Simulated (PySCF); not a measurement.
Worked example: chemical shift, span and skew from a shielding tensor

Al2(mu-NH2)2(H)4 (Al₂H₈N₂), SMILES [NH2][AlH2].[NH2][AlH2] (of the two monomers; the molecule is their bridged dimer), neutral, multiplicity 1. Atoms are numbered in the order given.

```xyz
12

Al     0.0000     0.0000     1.4302
Al     0.0000     0.0000    -1.4302
N      0.0000     1.3637     0.0000
H      0.8173     1.9781     0.0000
H     -0.8173     1.9781     0.0000
H     -1.4002     0.0000     2.1826
H      1.4002     0.0000     2.1826
N      0.0000    -1.3637     0.0000
H      0.8173    -1.9781     0.0000
H     -0.8173    -1.9781     0.0000
H     -1.4002     0.0000    -2.1826
H      1.4002     0.0000    -2.1826
```

The structure is a stationary point at B3LYP-D3(BJ)/def2-SVP. The isomer is the one that the SMILES or the coordinates give; other isomers of the formula were not compared.

GIAO shieldings from HF/pcSseg-1 (PySCF), non-relativistic, no solvent. The symmetric part of the tensor of N3 has the principal values 243.2, 243.9, 257.8 ppm. The same nucleus in NH3 has σ = 267.3 ppm at this level (PySCF, at its B3LYP-D3(BJ)/def2-TZVP geometry).

Work out the isotropic shielding, the ¹⁵N shift against NH3, the span and the skew.


σ(iso) = (σ11 + σ22 + σ33)/3 = 248.3 ppm. δ = σ(ref) − σ(iso) = 267.3 − (248.3) = 19.0 ppm.
Span Ω = σ33 − σ11 = 14.6 ppm. Skew κ = 3(σ(iso) − σ22)/Ω = 0.90. Tumbling in solution averages the tensor to δ; in a static solid the shielding alone would spread this spin-1/2 line over Ω.
